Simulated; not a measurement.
Values are calculated unless marked as measured or tabulated.
Species: Cs2+. Configuration: [Kr] 4d10 5s1.5 5p5 4f0.5 (fractional occupations, a model configuration).

Level of theory: scalar-relativistic Kohn-Sham, PBE, spin-polarised, spherical densities, finite nucleus; open shells are filled with parallel spins first (spin-orbit coupling, left out, can overturn this in heavy ions); Fermi nuclear charge, rms radius 4.8041 fm (a radial shooting solver on a logarithmic mesh with Libxc functionals).

Energy parts (eV):
total: -211840.66
kinetic: 223181.78
electron-nucleus: -511733.49
Hartree: 81922.15
exchange-correlation: -5211.10

Orbitals (lengths in bohr, moments of r in powers of bohr; r(max) is where P^2 peaks; r(90%) holds 90 % of the orbital's charge):
| orbital | occ. | eigenvalue (eV) | <r> | <r^2> | r(max) | r(90%) |
|---|---|---|---|---|---|---|
| 1s up | 1 | -35814.74 | 0.02611 | 0.0009251 | 0.01678 | 0.0470 |
| 1s down | 1 | -35814.66 | 0.02611 | 0.0009251 | 0.01678 | 0.0470 |
| 2s up | 1 | -5632.799 | 0.1121 | 0.01483 | 0.09488 | 0.173 |
| 2s down | 1 | -5632.755 | 0.1121 | 0.01483 | 0.09488 | 0.173 |
| 2p up | 3 | -5054.961 | 0.09821 | 0.01177 | 0.07618 | 0.160 |
| 2p down | 3 | -5054.898 | 0.09821 | 0.01177 | 0.07619 | 0.160 |
| 3s up | 1 | -1184.636 | 0.2990 | 0.1022 | 0.2725 | 0.439 |
| 3s down | 1 | -1184.521 | 0.2990 | 0.1021 | 0.2725 | 0.439 |
| 3p up | 3 | -998.6520 | 0.2970 | 0.1023 | 0.2666 | 0.445 |
| 3p down | 3 | -998.5294 | 0.2970 | 0.1022 | 0.2666 | 0.445 |
| 3d up | 5 | -725.6352 | 0.2735 | 0.08838 | 0.2204 | 0.429 |
| 3d down | 5 | -725.5258 | 0.2735 | 0.08836 | 0.2204 | 0.429 |
| 4s up | 1 | -237.4901 | 0.6950 | 0.5451 | 0.6426 | 1.000 |
| 4s down | 1 | -237.1655 | 0.6948 | 0.5447 | 0.6427 | 0.999 |
| 4p up | 3 | -178.0552 | 0.7398 | 0.6228 | 0.6730 | 1.08 |
| 4p down | 3 | -177.7110 | 0.7393 | 0.6217 | 0.6731 | 1.08 |
| 4d up | 5 | -91.5542 | 0.8374 | 0.8165 | 0.7210 | 1.27 |
| 4d down | 5 | -91.1092 | 0.8351 | 0.8114 | 0.7208 | 1.26 |
| 4f up | 0.5 | -8.1963 | 2.093 | 6.199 | 0.9798 | 3.94 |
| 4f down | 0 | -7.2334 | 2.162 | 6.708 | 0.9560 | 4.14 |
| 5s up | 1 | -43.7382 | 1.704 | 3.256 | 1.535 | 2.45 |
| 5s down | 0.5 | -42.2529 | 1.705 | 3.268 | 1.530 | 2.46 |
| 5p up | 3 | -29.8477 | 1.977 | 4.409 | 1.745 | 2.87 |
| 5p down | 2 | -28.4056 | 1.992 | 4.489 | 1.747 | 2.91 |

The highest occupied level is 4f up at -8.196 eV. Summed over all electrons, <r^2> = 44.96 bohr^2, which gives a Langevin (diamagnetic) susceptibility term of -35.6 x 10^-6 cm^3/mol. Spin moment in Bohr magnetons: 2. The electron density at the nucleus is 3.064e+05 e/bohr^3 (large components only).

Run time: the calculation behind this took 0.2 s of wall time on one thread (processor not recorded).
